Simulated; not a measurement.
Results at the PBE0-D4/def2-TZVP geometry: LUMO energy (B3LYP/def2-TZVPP) -0.56 eV; HOMO–LUMO gap (PBE0/def2-TZVPP) 6.78 eV; LUMO energy (PBE/def2-TZVPP) -1.17 eV.

Each molecule was computed in one conformer, which needn't be the lowest.

(1) Which molecule gave them?
A. `C=[C]([GaH2])[InH2]`
B. `N#CB(N)O`
C. `P[SiH2][SeH]`
D. `N=C(O)CBr`

## Answers

(1) C. The others give `N#CB(N)O`: -0.98, 7.84, -1.72; `N=C(O)CBr`: -0.58, 8.02, -1.32; `C=[C]([GaH2])[InH2]`: -2.32, 4.77, -2.89.

B3LYP here is the variant with VWN-RPA as its local correlation; programs differ in this.

Wall times of runs on species here: PBE0-D4/def2-TZVP vibrational analysis (3 runs), 1.7 to 6.4 min each. They ran on 2 threads of Arm Neoverse V1. Shared hosts; development build.
